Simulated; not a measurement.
Neutral berkelium, 97 electrons, occupied as [Rn] 5f8.5 6d0.5 7s2 (fractional occupations, a model configuration). All-electron calculation, Dirac Kohn-Sham, PBEsol, spin-unpolarised, spherical densities, finite nucleus; open shells fill j = l - 1/2 first; Fermi nuclear charge, rms radius 5.82 fm (estimated from 0.836 A^(1/3) + 0.57 fm). Program: a radial shooting solver on a logarithmic mesh with Libxc functionals.

Normalised radial functions P(r) = r R(r) (large component), r in bohr:

```
   r/bohr * 6p1/2, o 5f7/2, + 7s1/2 (the largest magnitude, 0.946, reaches the edge; | marks zero, & curves that meet)
 0.003051                             o&
 0.004931                             o+*
 0.007969                             o+ *
  0.01298                             &   *
  0.02098                            +o    *
  0.03418                           + o   *
  0.05523                           * +o
  0.08998                      *      | +  o
   0.1454                             +*         o
    0.235                          +  |         *   o
   0.3828                     *       |o +
   0.6186         o         *         | +
    1.008  o                   +      |                    *
    1.629            o                |+                      *
    2.653                      o      |       *      +
    4.288                           o |*            +
    6.929                             &    +
    11.29                             &+
```

6p1/2: eigenvalue -34.522 eV, 4 radial nodes at r = 0.0477, 0.142, 0.328, 0.733 bohr, <r> = 1.48 bohr, 90 % of the charge inside 2.14 bohr. 5f7/2: eigenvalue -4.456 eV, 1 radial node at r = 0.396 bohr, <r> = 1.25 bohr, 90 % of the charge inside 2.04 bohr. 7s1/2: eigenvalue -4.288 eV, 6 radial nodes at r = 0.0140, 0.0582, 0.150, 0.326, 0.686, 1.59 bohr, <r> = 3.87 bohr, 90 % of the charge inside 5.71 bohr.

Time and hardware: the calculation behind this took 0.29 s (wall time) on one thread (processor not recorded).
